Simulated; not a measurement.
Which method gave which barrier?

Saddle point of C2H7NSi, singlet (C₂H₃N (CC#N) + SiH₄ → C₂H₇NSi (CC=N[SiH3]); bonds formed: Si1–N6, H2–C7; bonds broken: Si1–H2), PBE0-D4/def2-TZVP structure:

```tsv
atom	x (Å)	y (Å)	z (Å)
Si1	-0.4455	0.8529	-1.3835
H2	-0.4690	-0.5428	-0.5207
H3	0.6759	0.7820	-2.3476
H4	-1.6009	0.2441	-2.1638
H5	-1.0661	2.1415	-0.9735
N6	0.8936	1.1387	0.1457
C7	0.4500	0.0704	0.4657
C8	0.3988	-0.9794	1.4997
H9	0.7061	-1.9402	1.0840
H10	-0.6172	-1.0769	1.8869
H11	1.0744	-0.6903	2.3071
```

Computed with an electronic-structure code (basis: def2-TZVPP, with def2-QZVPP for the basis limit); correlated methods freeze the cores. Extrapolation: Hartree–Fock as exp(−7.88 √X), correlation as X^−2.97. Four methods, as single points on the PBE0-D4 structures, gave these electronic barriers from the start structure: 1.943, 2.051, 2.440, 2.971 eV.

The methods were, in alphabetical order, BHLYP-D4, HF, PBE-D4, PBE0-D4. Which gave which? (Judge from chemistry; the calculation decides.)

By the calculation: PBE-D4 1.943; PBE0-D4 2.051; BHLYP-D4 2.440; HF 2.971 eV. For comparison, CCSD(T) at an estimated basis limit (MP2 extrapolated from triple and quadruple zeta, plus CCSD(T) − MP2 in triple zeta) gives 2.332 eV.

T1 diagnostic: at most 0.016.

For scale, one of the runs: CCSD(T)/def2-TZVPP, 233 basis functions, launched by `dft run in.yaml --threads 4 --pin off --events-out ev --progress --plain --max-ram 9574MiB`. Time: 81 s of wall clock on 4 CPU threads of an Arm Neoverse V2; the host was shared. Peak host memory: 4.1 GiB.
